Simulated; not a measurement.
Values are calculated unless marked as measured or tabulated.
Ca13+, configuration [He] 2s2 2p3.

Level of theory: scalar-relativistic Kohn-Sham, r2SCAN, spin-polarised, spherical densities, finite nucleus; open shells are filled with parallel spins first; meta-GGA in the generalised Kohn-Sham scheme; Fermi nuclear charge, rms radius 3.4776 fm (a radial shooting solver on a logarithmic mesh with Libxc functionals).

Energy parts (hartree):
total: -570.93443
kinetic: 575.76942
electron-nucleus: -1223.83318
Hartree: 100.82657
exchange-correlation: -23.69725

Orbitals (lengths in bohr, moments of r in powers of bohr; r(90%) holds 90 % of the orbital's charge):
orbital  occ.  eigenvalue (hartree)  r(90%)  <1/r>     <r^2>
1s up       1             -165.3077   0.137  19.76  0.007904
1s down     1             -164.7566   0.136  19.82  0.007834
2s up       1             -31.35127   0.518  4.401    0.1335
2s down     1             -30.38269   0.526  4.311    0.1373
2p up       3             -28.96847   0.478  4.298    0.1059
2p down     0             -27.77120   0.489  4.228    0.1105
3s up       0             -11.63561    1.22  1.740    0.8076
3s down     0             -11.07730    1.21  1.799    0.7848
3p up       0             -10.92549    1.22  1.698    0.7778
3p down     0             -10.33540    1.21  1.760    0.7570
3d up       0             -10.12202    1.11  1.645    0.6030
3d down     0              -9.61292    1.08  1.663    0.5827

The highest occupied level is 2p up at -788.27 eV. Spin moment in Bohr magnetons: 3. Summed over all electrons, <r^2> = 0.6044 bohr^2, which gives a Langevin (diamagnetic) susceptibility term of -0.479 x 10^-6 cm^3/mol.

The calculation behind this took 0.08 s (wall time) on one thread (processor not recorded).
